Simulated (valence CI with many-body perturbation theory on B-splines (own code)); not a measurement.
Rf LXXIV: key properties

Level of theory: configuration interaction combined with many-body perturbation theory (CI+MBPT): three valence electrons over a frozen Dirac-Fock core [Ar] 3d10, a basis of 9 s, 9 p, 8 d, 6 f, 3 g, 1 h functions for each j, with the one-electron correlation potential Σ1 (screened to all orders), the two-electron term Σ2, the three-electron term Σ3, Breit, model QED; selected single and double excitations, second order for the rest, scaled by the run's own slope (own B-spline code, finite nucleus).

No measured spectrum was set against this ion. As an estimate, large intervals hold to a few tenths of a per cent, small ones and those within an open d or f shell to about a per cent.

Levels are named by their leading jj configuration (3d3/2^4 stands for four electrons in 3d with j = 3/2), which in mixed levels can hold well under half, so a name can repeat and another be missing.

Rates and lifetimes use the calculated energies. Strong lines usually hold to 10 to 20 %, long lifetimes can be off by a factor of two.

(1) What is the ground level?

(2) Among levels below 1571.9 eV, which E1 lines absorb most strongly from the ground level?

(3) How well does LS coupling describe the low levels?

(4) What are the static dipole polarisabilities of the lowest levels?

(5) Where does the other parity begin?

Answers

(1) (4s^2 4p1/2) J=1/2, composition 100 % 4s²4p ²P°, g = 0.648.

(2) to (4s^2 4d3/2) J=3/2 at 1.376 nm, f = 1.15; to (4s 4p1/2 4p3/2) J=3/2 at 1.511 nm, f = 0.596; to (4s 4p1/2 4p3/2) J=1/2 at 1.506 nm, f = 0.519.

(3) Among the lowest 20 levels the leading LS term, summed over configurations, holds 64 % on average. For single configurations the figures are 64 % in LS and 98 % in jj coupling. Terms mix most in the J = 3/2 level at 1089.0 eV, where the leading one holds 33 %.

(4) (4s^2 4p1/2) J=1/2 0.00420 bohr³, of which the core gives 0.000385.

(5) At (4s 4p1/2^2) J=1/2, 186.2 eV.

Time and hardware: the run behind this needed 29 s of wall time on one thread of Arm Neoverse V2. The host was shared, so the time is rough.
